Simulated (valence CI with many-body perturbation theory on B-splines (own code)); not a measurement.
# Questions on Ts111+

Method: configuration interaction combined with many-body perturbation theory (CI+MBPT): four valence electrons over a frozen Dirac-Fock core [He], a basis of 9 s, 9 p, 8 d, 6 f, 3 g, 1 h functions for each j, with the one-electron correlation potential Σ1 (screened to all orders), the two-electron term Σ2, the three-electron term Σ3, Breit, model QED; selected single and double excitations, second order for the rest, scaled by the run's own slope (own B-spline code, finite nucleus).

No measured spectrum was set against this ion. As an estimate, large intervals hold to a few tenths of a per cent, small ones and those within an open d or f shell to about a per cent. The start configuration was taken from a lighter ion of the sequence.

Levels are named by their leading jj configuration (3d3/2^4 stands for four electrons in 3d with j = 3/2), which in mixed levels can hold well under half, so a name can repeat and another be missing.

Rates and lifetimes use the calculated energies. Strong lines usually hold to 10 to 20 %, long lifetimes can be off by a factor of two.

(1) What is the ground level?

(2) Name the longest-lived excited levels whose lifetime is computed, and their main decay.

(3) What is the ionisation energy?

(4) What are the static dipole polarisabilities of the lowest levels?

(5) Among levels below 41651 eV, which E1 lines absorb most strongly from the ground level?

Results:

(1) (2s^2 2p1/2^2) J=0, composition 67 % 2s2 2p2 3P + 33 % 2s2 2p2 1S.

(2) (2s 2p1/2^2 2p3/2) J=2 at 14952 eV lives 4.38 ps, mostly by M2 to (2s^2 2p1/2^2) J=0; (2s^2 2p1/2 2p3/2) J=2 at 14493 eV lives 1.50 ps, mostly by E2 to (2s^2 2p1/2^2) J=0.

(3) 59798 eV.

(4) (2s^2 2p1/2^2) J=0 3.03e-06 bohr³, of which the core gives 1.65e-08.

(5) to (2s^2 2p1/2 3d3/2) J=1 at 0.03129 nm, f = 0.680; to (2s 2p1/2^2 2p3/2) J=1 at 0.08193 nm, f = 0.665; to (2s 2p1/2^2 3p1/2) J=1 at 0.03481 nm, f = 0.278.

The calculation behind this needed 16 s of wall time on one thread of Arm Neoverse V1. The host was shared, so the time is rough.
